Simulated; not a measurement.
Pm, configuration [Xe] 4f5 6s2.

Calculated with a radial shooting solver on a logarithmic mesh with Libxc functionals: scalar-relativistic Kohn-Sham, B86b exchange with PBE correlation, spin-polarised, spherical densities, point nucleus; open shells are filled with parallel spins first (spin-orbit coupling, left out, can overturn this in heavy ions).

Energy parts (hartree):
| part | energy |
|---|---|
| total | -10021.6452 |
| kinetic | 10689.8968 |
| electron-nucleus | -24368.6980 |
| Hartree | 3886.9093 |
| exchange-correlation | -229.7534 |

Orbitals (lengths in bohr, moments of r in powers of bohr; <r^-3> diverges for s and p1/2; r(max) is where P^2 peaks):
| orbital | occ. | eigenvalue (hartree) | <r^-3> | r(max) |
|---|---|---|---|---|
| 1s up | 1 | -1654.758 | - | 0.01479 |
| 1s down | 1 | -1654.758 | - | 0.01479 |
| 2s up | 1 | -269.0133 | - | 0.08378 |
| 2s down | 1 | -269.0128 | - | 0.08378 |
| 2p up | 3 | -240.2160 | 9579 | 0.06761 |
| 2p down | 3 | -240.2157 | 9579 | 0.06761 |
| 3s up | 1 | -58.66314 | - | 0.2386 |
| 3s down | 1 | -58.61113 | - | 0.2385 |
| 3p up | 3 | -49.62200 | 1964 | 0.2338 |
| 3p down | 3 | -49.57026 | 1968 | 0.2337 |
| 3d up | 5 | -37.23108 | 267.4 | 0.1919 |
| 3d down | 5 | -37.19122 | 267.9 | 0.1918 |
| 4s up | 1 | -11.70355 | - | 0.5521 |
| 4s down | 1 | -11.56618 | - | 0.5518 |
| 4p up | 3 | -8.73842 | 429.7 | 0.5762 |
| 4p down | 3 | -8.60048 | 429.7 | 0.5759 |
| 4d up | 5 | -4.55181 | 48.34 | 0.6028 |
| 4d down | 5 | -4.41348 | 48.31 | 0.6023 |
| 5s up | 1 | -1.56777 | - | 1.286 |
| 5s down | 1 | -1.48391 | - | 1.298 |
| 5p up | 3 | -0.85533 | 57.98 | 1.459 |
| 5p down | 3 | -0.79207 | 54.52 | 1.478 |
| 6s up | 1 | -0.13387 | - | 3.692 |
| 6s down | 1 | -0.12592 | - | 3.809 |
| 4f up | 5 | -0.11625 | 5.560 | 0.6370 |
| 5d up | 0 | -0.07405 | 2.106 | 2.164 |
| 5d down | 0 | -0.05502 | 1.650 | 2.295 |
| 6p up | 0 | -0.04619 | 3.215 | 4.945 |
| 6p down | 0 | -0.04335 | 2.949 | 5.086 |

The highest occupied level is 4f up at -3.163 eV. Summed over all electrons, <r^2> = 86.10 bohr^2, which gives a Langevin (diamagnetic) susceptibility term of -68.2 x 10^-6 cm^3/mol. For comparison, the ionisation energy in NIST's Atomic Spectra Database is 5.582 eV (measured). In exact Kohn-Sham theory the highest level is minus the ionisation energy, but local and semilocal functionals leave it too shallow, through self-interaction and a potential that decays too fast; potentials with the right tail come closer.

Run time: the calculation behind this needed 0.62 s of wall time on one thread (processor not recorded).
